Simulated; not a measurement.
Results of a calculation; reference values are marked as such.
Species: Po28+. Configuration: [Kr] 4d10 4f10.

Level of theory: Dirac Kohn-Sham, BLYP, spin-unpolarised, spherical densities, finite nucleus; open shells fill j = l - 1/2 first; Fermi nuclear charge, rms radius 5.5628 fm (a radial shooting solver on a logarithmic mesh with Libxc functionals).

Energy parts (Ry):
total: -43752.0467
kinetic: 51440.4683
electron-nucleus: -107470.8313
Hartree: 13027.3116
exchange-correlation: -748.9953

Orbitals (lengths in bohr, moments of r in powers of bohr; <r^-3> diverges for s and p1/2):
orbital,occ.,eigenvalue (Ry),<r^-3>,<r^4>,small-component weight
1s1/2,2,-6902.996,-,3.138e-07,1.03e-01
2s1/2,2,-1297.017,-,0.00004445,2.39e-02
2p1/2,2,-1250.003,-,0.00002602,2.41e-02
2p3/2,4,-1069.335,25490,0.00004319,2.10e-02
3s1/2,2,-362.0799,-,0.001586,8.12e-03
3p1/2,2,-340.6989,-,0.001365,8.07e-03
3p3/2,4,-299.9467,6109,0.001973,7.19e-03
3d3/2,4,-264.8503,1076,0.001279,7.07e-03
3d5/2,6,-256.2303,868.6,0.001427,6.84e-03
4s1/2,2,-129.2036,-,0.03119,2.96e-03
4p1/2,2,-119.7840,-,0.03196,2.87e-03
4p3/2,4,-109.0369,1635,0.04387,2.56e-03
4d3/2,4,-93.67412,270.0,0.04567,2.38e-03
4d5/2,6,-91.58301,214.2,0.04980,2.30e-03
4f5/2,6,-71.76405,52.21,0.04862,2.01e-03
4f7/2,4,-71.22340,49.62,0.05046,1.98e-03
5s1/2,0,-63.09118,-,0.3891,1.19e-03
5p1/2,0,-59.10456,-,0.4321,1.14e-03
5p3/2,0,-55.64825,539.1,0.5510,1.05e-03

The highest occupied level is 4f7/2 at -969.04 eV. The density falls to 0.001 e/bohr^3 at r = 1.23 bohr.

The run behind this took 0.11 s on one thread (processor not recorded).
